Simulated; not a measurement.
Q: Charge is removed step by step from the 5p down level of the radon ion Rn12+, starting from [Kr] 4d10 4f14 5s2 5p(up 3, down 3) 5d6. Method: scalar-relativistic Kohn-Sham, LDA (Slater exchange, Perdew-Wang correlation), spin-polarised, spherical densities, finite nucleus; open shells are filled with parallel spins first (spin-orbit coupling, left out, can overturn this in heavy ions); Fermi nuclear charge, rms radius 5.6915 fm; computed with a radial shooting solver on a logarithmic mesh with Libxc functionals. At the starting occupation the eigenvalue is -319.31 eV. Estimate the energy to remove one whole electron from this level, the eigenvalue at the end, and how far E(n) bends from a straight line.

A: Delta-SCF 331.49 eV; final eigenvalue -344.26 eV; the deviation from the straight line is -3.116 eV at 0.5 electron removed, the largest on the grid computed. Slater's transition state (half an electron removed) gives 331.75 eV. Integrating minus the eigenvalue over the occupation (Janak's theorem) gives 331.76 eV. In this scalar-relativistic scheme the density is built from large components alone, so the theorem holds only approximately. The mean slope of the eigenvalue, de/dn, is 24.9 eV per electron.

Run times: 9 timed runs behind this took 0.28 s of wall time each, on one thread (processor not recorded).
